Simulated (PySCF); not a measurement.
## NQR parameters of Au(pzH)F ([F][Au]<-[n]1ccc[nH]1, C₃H₄AuFN₂)

Bonds: Au1-N2 2.004 Å, Au1-F11 1.922 Å, N2-C3 1.332 Å, N2-N6 1.334 Å, C3-C4 1.404 Å, C4-C5 1.383 Å, C5-N6 1.346 Å. C3 carries H7; C4 carries H8; C5 carries H9; N6 carries H10.

Calculated values (PySCF 2.14 with density-fitted X2C routines): field gradients with picture change, PBE0/pcSseg-1 (x2c-TZVPall-2c with s functions decontracted on Au), 2c X2C, spin–orbit coupling included (SNSO), no solvent, Gaussian nuclear model, structure from PBE0-D3(BJ)/def2-SVP.

Quadrupole moments (barn): 197Au 0.547, 14N 0.02044. Density functionals give field gradients at transition metals only roughly, most of all for d10 centres.

(1) Give Vzz, the asymmetry η and eQq/h.

(2) Where would the pure NQR of 197Au at Au1 lie?

(3) What do the heavy atoms' gradients become without picture change?

Results:

(1) 
| nucleus | atoms | Vzz (au) | η | eQq/h (MHz) |
| --- | --- | --- | --- | --- |
| 197Au | Au1 | -4.843 | 0.18 | -622.4 |
| 14N | N2 | 0.722 | 0.30 | 3.47 |
| 14N | N6 | -0.754 | 0.68 | -3.62 |

(2) I = 3/2: ν = ½|eQq/h|(1 + η²/3)^½ = 313 MHz, an estimate for the free molecule; solids mostly lie some per cent lower.

(3) 
| atoms | with picture change | without |
| --- | --- | --- |
| Au1 | -4.843 | -8.113 |

Vzz in au. Without picture change the untransformed operator acts on decoupled orbitals, whose amplitude near the nucleus is too large.

Time and hardware: the PySCF run behind this (11 atoms in its input) needed 4.5 min on one thread of Intel Xeon 6975P-C, with a peak memory of 1.7 GiB. The host was shared, so the time is rough.
